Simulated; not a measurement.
Reactions of BFGeH6OSi, SMILES `O[B](F)[GeH2][SiH3]`.

Gas-phase electronic energies from the program, PBE0-D4/def2-TZVP geometries. CBS: MP2 limit from def2 TZ/QZ plus the TZ coupled-cluster correction, frozen cores. This one scheme is used for every species. Functionals use def2-TZVPP. def2 core potentials past Kr. For Ge, Sn outer-core shells are correlated without core-valence functions, which leaves a few kJ/mol of doubt a bond. Scalar relativity is left out up to krypton. Each species was taken in one conformer, which may not be the lowest.

```tsv
reaction	PBE-D4 (eV)	B2PLYP (eV)	HF/CBS(def2) (eV)
`O[B](F)[GeH2][SiH3]` + `[OH][Sn][F]` → `[F][Sn][O][SiH3]` + `O[B](F)[GeH3]`	-0.69	-0.98	-1.26
`O[B](F)[GeH2][SiH3]` + `C=CC=S` → `C=C([SiH3])C=S` + `O[B](F)[GeH3]`	0.48	0.41	0.38
`O[B](F)[GeH2][SiH3]` + `[NH2][AlH2]` → `OB(F)[NH][AlH2]` + `[SiH3][GeH3]`	-0.99	-1.13	-1.37
`O[B](F)[GeH2][SiH3]` + `BN([SiH3])C=C` → `BN(C=C)[SiH2][SiH3]` + `O[B](F)[GeH3]`	0.18	0.27	0.30
`O[B](F)[GeH2][SiH3]` + `B1CN1` → `[SiH3]N1BC1` + `O[B](F)[GeH3]`	-0.33	-0.54	-0.75
`O[B](F)[GeH2][SiH3]` + CH₃OH → `O[CH2][GeH2][SiH3]` + `OBF`	0.25	0.17	0.12
`O[B](F)[GeH2][SiH3]` + HCl → `[SiH3][GeH2][Cl]` + `OBF`	-0.75	-0.90	-1.16
`O[B](F)[GeH2][SiH3]` + H₂O → `[OH][GeH2][SiH3]` + `OBF`	-0.15	-0.34	-0.55
`O[B](F)[GeH2][SiH3]` + `CO[SiH](Cl)Cl` → `CO[Si]([SiH3])(Cl)Cl` + `O[B](F)[GeH3]`	0.17	0.24	0.26
`O[B](F)[GeH2][SiH3]` + H₂O → `OB(O)F` + `[SiH3][GeH3]`	-1.26	-1.45	-1.73
```

(1) Give the CCSD(T)/CBS values in the same order. (An estimate is asked.)

Largest T1 diagnostic: 0.018, for `[OH][Sn][F]`.

Answers

(1) The program gave: -0.92, 0.39, -1.08, 0.26, -0.50, 0.19, -0.81, -0.20, 0.24, -1.33 eV.

Wall times of runs on species here (2 to 16 atoms): PBE-D4/def2-TZVPP single point (23 runs), 0.25 to 15 s each on 2 to 4 threads, plus one NVIDIA H100 GPU for 2 of the runs; PBE0-D4/def2-TZVP vibrational analysis (18 runs), 0.8 s to 3.4 min each on 2 to 4 threads, plus one NVIDIA H100 GPU for 2 of the runs. They ran on various AMD EPYC, Arm Neoverse and Intel Xeon processors (where recorded). Some hosts and some GPUs were shared with other jobs. The program was a development build.
